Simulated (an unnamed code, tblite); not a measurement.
Two members of one family (Same ligands, another metal), computed with the unnamed code in the gas phase; def2 core potentials for Rh, no spin–orbit coupling. Binding counts from free atoms in the multiplicity of their measured ground term, without zero-point energy. Singlets are spin-restricted. Sets without diffuse functions give affinities that are too small. Names give formal oxidation states. A dash marks a value that wasn't run or was left out as unsound. The structures are stationary points that may keep the symmetry of their start. Remarks come from the PBE and PBE0 runs and from stability tests at other levels; not every state was tested. A HOMO above zero means that the electron is unbound at that level and held by the basis, or that self-interaction error raises the level; the energy of removing that electron tells which. HOMO above LUMO (over both spins in singlets and doublets, within one spin in higher multiplets; at PBE or PBE0), or a gap under 0.15 eV within one spin, warns that the state may not be the lowest or that an electron is smeared out.

First: Rh(trop)3 (singlet, charge 0, r2SCAN-D4/def2-SVP geometry).

| atom | x (Å) | y (Å) | z (Å) |
| --- | --- | --- | --- |
| Rh1 | 0.0030 | -0.0001 | -0.0024 |
| O2 | 0.8888 | 0.1793 | 1.7876 |
| C3 | 1.7130 | -0.7771 | 2.0485 |
| C4 | 2.3986 | -0.7404 | 3.2844 |
| C5 | 3.3236 | -1.6218 | 3.8363 |
| C6 | 3.8500 | -2.8091 | 3.3176 |
| C7 | 3.5468 | -3.3905 | 2.0813 |
| C8 | 2.6789 | -2.9594 | 1.0824 |
| C9 | 1.8497 | -1.8160 | 1.0116 |
| O10 | 1.1404 | -1.6506 | -0.0528 |
| H11 | 2.1303 | 0.1386 | 3.8804 |
| H12 | 3.6919 | -1.3354 | 4.8285 |
| H13 | 4.5735 | -3.3396 | 3.9436 |
| H14 | 4.0692 | -4.3281 | 1.8596 |
| H15 | 2.5999 | -3.5838 | 0.1866 |
| O16 | -1.0144 | 1.7243 | 0.1031 |
| C17 | -0.3421 | 2.7421 | -0.3170 |
| C18 | -0.9755 | 4.0056 | -0.2995 |
| C19 | -0.5059 | 5.2625 | -0.6720 |
| C20 | 0.7436 | 5.6372 | -1.1791 |
| C21 | 1.8319 | 4.7966 | -1.4333 |
| C22 | 1.9564 | 3.4209 | -1.2578 |
| C23 | 1.0312 | 2.4663 | -0.7770 |
| O24 | 1.4083 | 1.2336 | -0.7271 |
| H25 | -2.0024 | 3.9488 | 0.0776 |
| H26 | -1.2278 | 6.0759 | -0.5461 |
| H27 | 0.8826 | 6.6994 | -1.4003 |
| H28 | 2.7264 | 5.2891 | -1.8314 |
| H29 | 2.9158 | 2.9678 | -1.5279 |
| O30 | -1.5028 | -1.1591 | 0.6373 |
| C31 | -2.2888 | -1.5463 | -0.3105 |
| C32 | -3.3772 | -2.3798 | 0.0340 |
| C33 | -4.3810 | -2.9343 | -0.7551 |
| C34 | -4.5989 | -2.8275 | -2.1333 |
| C35 | -3.8241 | -2.1118 | -3.0509 |
| C36 | -2.6779 | -1.3478 | -2.8472 |
| C37 | -1.9552 | -1.0685 | -1.6648 |
| O38 | -0.9033 | -0.3276 | -1.7611 |
| H39 | -3.4054 | -2.6016 | 1.1064 |
| H40 | -5.1059 | -3.5475 | -0.2081 |
| H41 | -5.4671 | -3.3600 | -2.5344 |
| H42 | -4.1652 | -2.1534 | -4.0916 |
| H43 | -2.2331 | -0.8707 | -3.7263 |

| level | HOMO (eV) | LUMO (eV) | gap (eV) | vertical IE (eV) | vertical EA (eV) | binding per atom (eV) |
| --- | --- | --- | --- | --- | --- | --- |
| PBE-D4/def2-SVP | -4.65 | -2.49 | 2.16 | – | – | 5.52 |
| PBE-D4/def2-TZVP | -4.67 | -2.58 | 2.09 | – | 1.09 | 5.42 |
| r2SCAN-D4/def2-TZVP | -4.85 | -2.48 | 2.37 | 6.56 | 1.01 | 5.23 |
| PBE0-D4/def2-SVP | -5.80 | -1.74 | 4.06 | – | – | 5.33 |
| PBE0-D4/def2-TZVP | -5.80 | -1.79 | 4.01 | 6.90 | 0.77 | 5.24 |

Metal–donor distances: 6 × O 2.00 to 2.01 Å. The relaxed triplet lies at 1.77 eV (r2SCAN0-D4/def2-TZVP) to 2.01 eV (RPA@PBE/def2-SVP) from the singlet. Remarks: restricted SCF unstable in HF, gap within one spin near zero at PBE or PBE0 (+1 doublet), HOMO above LUMO (+1 doublet), HOMO above zero (-1 doublet), gap within one spin near zero at PBE or PBE0 (-1 doublet).

Second: Co(trop)3 (singlet, charge 0, r2SCAN-D4/def2-SVP geometry).

Cartesian coordinates in Å:
```
Co 0.002 -0.004 0.004
O -0.607 -1.200 1.318
C -1.657 -0.773 1.924
C -2.231 -1.569 2.940
C -3.350 -1.342 3.738
C -4.228 -0.254 3.761
C -4.175 0.890 2.957
C -3.269 1.238 1.958
C -2.143 0.541 1.465
O -1.449 1.070 0.522
H -1.685 -2.506 3.097
H -3.569 -2.141 4.456
H -5.045 -0.301 4.487
H -4.964 1.630 3.136
H -3.422 2.196 1.453
O 1.395 -1.154 -0.514
C 1.042 -1.970 -1.442
C 1.989 -2.896 -1.936
C 1.863 -3.872 -2.921
C 0.759 -4.215 -3.709
C -0.512 -3.633 -3.676
C -1.000 -2.597 -2.883
C -0.358 -1.832 -1.885
O -1.023 -0.912 -1.281
H 2.961 -2.801 -1.443
H 2.773 -4.456 -3.104
H 0.906 -5.028 -4.427
H -1.241 -4.052 -4.381
H -2.044 -2.302 -3.031
O 1.098 0.910 1.225
C 1.705 1.910 0.690
C 2.561 2.698 1.492
C 3.326 3.814 1.164
C 3.464 4.478 -0.060
C 2.841 4.153 -1.270
C 1.952 3.124 -1.569
C 1.419 2.111 -0.741
O 0.598 1.261 -1.250
H 2.606 2.345 2.528
H 3.905 4.232 1.995
H 4.132 5.344 -0.072
H 3.087 4.805 -2.117
H 1.586 3.059 -2.599
```

**Question.** Estimate how these quantities change from the first to the second (second minus first).

**Answer.** 
| level | Δ HOMO (eV) | Δ LUMO (eV) | Δ gap (eV) | Δ vertical IE (eV) | Δ vertical EA (eV) | Δ binding per atom (eV) |
| --- | --- | --- | --- | --- | --- | --- |
| PBE-D4/def2-SVP | -0.05 | -0.23 | -0.19 | – | – | 0.02 |
| PBE-D4/def2-TZVP | -0.07 | -0.17 | -0.09 | – | -0.05 | 0.00 |
| r2SCAN-D4/def2-TZVP | -0.22 | 0.01 | 0.22 | 0.18 | -0.04 | 0.01 |
| PBE0-D4/def2-SVP | -0.22 | -0.01 | 0.22 | – | – | 0.00 |
| PBE0-D4/def2-TZVP | -0.25 | 0.01 | 0.26 | 0.27 | -0.02 | 0.00 |

Metal–donor distances: 6 × O 1.88 Å. The relaxed triplet lies at 0.67 eV (PBE0-D4/def2-TZVP) to 0.90 eV (ωB97M-V/def2-TZVP) from the singlet. The relaxed quintet lies at 0.28 eV (PBE0-D4/def2-TZVP) to 0.87 eV (PBE-D4/def2-TZVP) from the singlet. Remarks: restricted SCF unstable in HF, gap within one spin near zero at PBE or PBE0 (+1 doublet), HOMO above LUMO (+1 doublet), HOMO above zero (-1 doublet), gap within one spin near zero at PBE or PBE0 (-1 doublet).

Cost: 68 timed runs behind this (inputs of 43 atoms), on 1 to 4 threads of AMD EPYC 7R13, plus one NVIDIA H100 GPU for 50 of the runs. For example: PBE-D4/def2-SVP single point in the unnamed code (2 runs), 4.5 to 5.5 s each on one NVIDIA H100 GPU, with 2 to 4 threads; PBE0-D4/def2-SVP single point in the unnamed code (2 runs), 5.5 to 7.5 s each on one NVIDIA H100 GPU, with 2 to 4 threads; r2SCAN-D4/def2-TZVP single point in the unnamed code (9 runs), 9.5 to 80 s each on one NVIDIA H100 GPU, with 2 to 4 threads; PBE0-D4/def2-TZVP single point in the unnamed code (9 runs), 11 to 71 s each on one NVIDIA H100 GPU, with 2 to 4 threads; wB97M-V/def2-TZVP single point in the unnamed code (3 runs), 12 to 64 s each on one NVIDIA H100 GPU, with 4 threads; r2SCAN0-D4/def2-TZVP single point in the unnamed code (4 runs), 13 s to 2.6 min each on one NVIDIA H100 GPU, with 2 threads. Each time covers all that its run computed. The hosts and some GPUs were shared with other jobs. The unnamed code was a development build.
